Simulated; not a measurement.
All-electron atom: the americium ion Am11+ in [Hg] 5f2 6p2. All-electron calculation, Dirac Kohn-Sham, PBEsol, spin-unpolarised, spherical densities, point nucleus; open shells are shared between the two j in proportion to 2j + 1. Program: a radial shooting solver on a logarithmic mesh with Libxc functionals.

Spin-orbit splittings of the eigenvalues, e(l+1/2) - e(l-1/2), with zeta = 2 splitting/(2l+1) and mean radii in bohr:

shell  occ.  splitting (eV)  zeta (eV)  <r> j=l-1/2  <r> j=l+1/2
2p        6            4497       2998      0.04333      0.05398
3p        6            1045      696.7       0.1314       0.1505
3d       10           207.9      83.17       0.1295       0.1351
4p        6           277.3      184.9       0.3014       0.3387
4d       10           50.44      20.18       0.3339       0.3449
4f       14           13.54      3.868       0.3307       0.3360
5p        6           69.80      46.53       0.6443       0.7197
5d       10           10.84      4.335       0.7860       0.8099
5f        2           1.912     0.5462        1.000        1.013
6p        2           18.03      12.02        1.317        1.446
6d        0           2.774      1.110        1.652        1.688

Cost: the run behind this needed 0.24 s of wall time on one thread (processor not recorded).
